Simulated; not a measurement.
A set of 12 reactions (group exchange), with CCSD(T)/CBS values in kJ/mol:

| reaction | ΔE |
| --- | --- |
| `BC1(B)C[SiH2]1` + `CBC` → `BCBC` + `BC1C[SiH2]1` | 29.4 |
| `C#C[SiH](OC)OC` + `C#N` → `CO[SiH](C#N)OC` + `C#C` | 3.2 |
| `P[SiH2][GaH2]` + `CC[SiH3]` → `[SiH3]C[CH2][GaH2]` + `[SiH3]P` | 28.7 |
| `CCC(C)C(=O)O` + `CC(C)C` → `CC(C)(C)C(=O)O` + `CCCC` | -1.2 |
| `FC[SiH2]Br` + `C=O` → `O=C[SiH2]Br` + `CF` | 0.8 |
| `F[Si]1([SeH])CO1` + `BN=C` → `C=NB[SeH]` + `F[SiH]1CO1` | 8.2 |
| `N[SiH2]C=O` + `[SH][GeH3]` → `N[SiH2][GeH2][SH]` + `C=O` | -28.1 |
| `B[S][ZnH]` + `[F][GaH2]` → `[F][GaH][ZnH]` + `BS` | 47.0 |
| `B[SiH](C)CC` + `C=CC(=C)Cl` → `CC[SiH2]C` + `B/C=C(\Cl)C=C` | -55.0 |
| `[CH3][GeH2][GeH3]` + `CCN` → `NC[CH2][GeH3]` + `[CH3][GeH3]` | 47.7 |
| `CC(F)(F)C(F)CF` + `FCOC(F)F` → `FC[C@@H](F)[C@@H](F)OC(F)F` + `CC(F)F` | -1.6 |
| `[CH3][SnH]([CH3])[AlH2]` + `CC(=O)O` → `[CH3][SnH]([OH])[AlH2]` + `CC(C)=O` | 4.9 |

Computed with an electronic-structure code on PBE0-D4/def2-TZVP structures; ΔE is electronic, products minus reactants. CCSD(T)/CBS adds triple-zeta CCSD(T) − MP2 to the extrapolated MP2 energy (def2 sets, frozen cores). This one scheme is used for every species. DFT in def2-TZVPP. B3LYP here is the variant with VWN-RPA as its local correlation; programs differ in this. def2 core potentials past Kr. For Br, Ga, Ge, Se, Sn outer-core shells are correlated without core-valence functions, which leaves a few kJ/mol of doubt a bond. Scalar relativity is left out up to krypton. One conformer a species, not always the lowest.

Problem. Give the mean, mean absolute and largest difference (level minus CCSD(T)/CBS, kJ/mol) for: PBE0-D4, B3LYP-D4, ωB97X-V, ωB97M-V, B2PLYP, PBE, B3LYP, HF/def2-TZVPP, MP2/def2-TZVPP, SCS-MP2/def2-TZVPP, CCSD(T)/def2-TZVPP, MP2/def2-QZVPP, SCS-MP2/def2-QZVPP, MP2/CBS(def2). (Estimate.)

Solution. Computed: 
| level | mean | mean absolute | largest |
| --- | --- | --- | --- |
| PBE0-D4 | 1.6 | 4.1 | 11.8 |
| B3LYP-D4 | 0.2 | 3.9 | -11.1 |
| ωB97X-V | 1.2 | 2.1 | 4.9 |
| ωB97M-V | 0.8 | 2.7 | 6.8 |
| B2PLYP | 0.0 | 3.3 | 7.9 |
| PBE | 0.7 | 5.6 | 13.8 |
| B3LYP | -0.1 | 5.7 | 15.6 |
| HF/def2-TZVPP | 1.5 | 5.2 | 20.4 |
| MP2/def2-TZVPP | 0.0 | 3.8 | -10.2 |
| SCS-MP2/def2-TZVPP | -0.4 | 2.3 | -6.8 |
| CCSD(T)/def2-TZVPP | 0.4 | 1.1 | 6.9 |
| MP2/def2-QZVPP | -0.3 | 3.2 | -9.9 |
| SCS-MP2/def2-QZVPP | -0.6 | 2.3 | -6.5 |
| MP2/CBS(def2) | -0.4 | 2.9 | -9.6 |

The largest T1 diagnostic in the set is 0.017, for `B[S][ZnH]` (customary mark 0.02).

CCSD(T)/CBS is a level of theory with its own doubt, and the functionals carry their triple-zeta basis error, so these figures describe this set and don't rank the functionals.

Wall-clock times of runs on species here (3 to 17 atoms): PBE0-D4/def2-TZVPP single point (47 runs), 0.3 to 17 s each on 2 to 4 threads, plus one NVIDIA H100 GPU for 6 of the runs; B97M-V/def2-TZVPP single point (38 runs), 0.85 to 16 s each on 2 to 4 threads, plus one NVIDIA H100 GPU for 4 of the runs; MP2/def2-QZVPP single point (38 runs), 3.5 to 40 s each on 2 to 4 threads, plus one NVIDIA H100 GPU for 7 of the runs; PBE0-D4/def2-TZVP vibrational analysis (36 runs), 3.6 s to 4.8 min each on 2 to 4 threads, plus one NVIDIA H100 GPU for 2 of the runs. They ran on various AMD EPYC, Arm Neoverse and Intel Xeon processors (where recorded). Some hosts and some GPUs were shared, so the times are rough. The program was a development build.
